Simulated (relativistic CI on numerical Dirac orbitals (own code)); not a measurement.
## Electric-dipole lines of Bh²⁴⁺

Method of calculation: Dirac-Coulomb-Breit CI, KLI orbitals optimised for each configuration, model QED, unscaled Slater integrals (own radial code, finite nucleus).

Configurations in the expansion (outside the closed core [Xe] 4f14): 5d10 5f3 6s2, 5d10 5f4 6s, 5d10 5f3 6s 6p, 5d10 5f2 6s2 6p, 5d10 5f3 6s 6d, 5d10 5f2 6s2 5g, 5d10 5f2 6s 6p2, 5d9 5f4 6s2, 5d10 5f4 6d, 5d10 5f3 6s 6f, 5d10 5f2 6s2 6d, 5d10 5f 6s2 6p 6d, 5d10 5f 6s2 5g 6p, 5d10 5f2 6s2 7s, 5d10 5f3 6s 7s, 5d10 5f2 6s2 6f, 5d10 5f2 6s2 7p, 5d10 5f 6s2 6p 6g, 5d10 5f 6s2 6d 6f, 5d10 5f2 6s2 8s, 5d10 5f2 6s2 7f, 5d10 5f2 6s2 9s, 5d10 5f 6s2 6p2, 5d10 5f 6s 6p3, 5d10 6s2 6p3, 5d10 5f 6s 6p2 6d, 5d10 6s2 5g 6p2, 5d10 5f 6s2 6d2, 5d10 5f 6s 6p 6d2, 5d10 6s2 6p 6d2, 5d10 5f 6s 6d3, 5d10 6s2 5g 6d2. Double excitations out of closed p, d and f shells are left out; levels of such configurations are missing from the list, as are those of other unlisted configurations, and high levels can miss mixing partners.

```csv
λ vac (Å),Lower,Upper,A (s⁻¹),gf,Branching (%)
258.34,5d10 5f3 6s2 4I°_9/2 [1],5d10 5f3 6s 6p 2I_11/2 [313],1.76e+07,2.11e-03,0.3
261.16,5d10 5f3 6s2 4F°_3/2 [2],5d10 5f3 6s 6p 2F_5/2 [339],3.51e+06,2.15e-04,0.1
271.31,5d10 5f3 6s2 2G°_9/2 [6],5d10 5f3 6s 6p 4H_9/2 [353],6.77e+06,7.47e-04,0.1
613.79,5d10 5f3 6s2 4I°_9/2 [1],5d10 5f4 6s 4K_11/2 [93],3.32e+05,2.25e-04,54.2
727.61,5d10 5f3 6s2 4I°_11/2 [3],5d10 5f4 6s 4K_13/2 [115],5.27e+05,5.86e-04,78.6
772.31,5d10 5f3 6s2 2G°_9/2 [6],5d10 5f4 6s 4G_11/2 [124],2.82e+05,3.02e-04,41.0
1127.0,5d10 5f3 6s2 2G°_9/2 [6],5d10 5f4 6s 6G_9/2 [66],1.01e+05,1.93e-04,49.3
```

Terms are leading LS components. Brackets give the number of a level in order of energy, since labels repeat. The list gives strong lines, with weight on those to low levels, without lines whose two gauges differ by over a factor of 2.5, among the lowest 400 of 8563 levels, so that lines to higher ones, which can be the strongest, are missing. Levels whose partners in the same complex of configurations lie outside the list can be far off, and so can their lines. Rates are taken at the computed energies, electric ones in the length gauge.

At this charge transitions that keep the count of f electrons are usually good to a few per cent. Terms inside the open d or f shell come out 10 to 20 % too wide with unscaled integrals. Levels that differ in their count of f electrons can be misplaced by several ten thousand cm⁻¹, since the correlation energy of f electrons is missing or only estimated; rates across such gaps can be off by orders of magnitude.

LS names give the leading component of a level, which can be under half, so a name can repeat, a term be missing and a line seem to break the LS rules.

Time and hardware: the run behind this took 10 s of wall time on one thread of AMD EPYC 7R13 (Zen 3). The host was shared with other jobs.
